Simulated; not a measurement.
Task: Spin polarisation of the 4f13 shell in the thulium ion Tm2+. Start: [Xe] 4f(up 6.5, down 6.5); electrons of 4f are moved from spin down to spin up, other shells keep equal spins. All-electron calculation, non-relativistic Kohn-Sham, PBE, spin-polarised, spherical densities, point nucleus. Program: a radial shooting solver on a logarithmic mesh with Libxc functionals. Estimate the energy gained and the exchange splitting at a moment of 1 Bohr magnetons.

Result: At moment 1 the spin-polarisation energy is -0.200 eV and the 4f exchange splitting 0.801 eV, that is 0.801 eV per Bohr magneton; E = -I m^2/4 would give I = 0.801 eV.

Timing: two timed runs behind this took 0.26 s of wall time each, on one thread (processor not recorded).
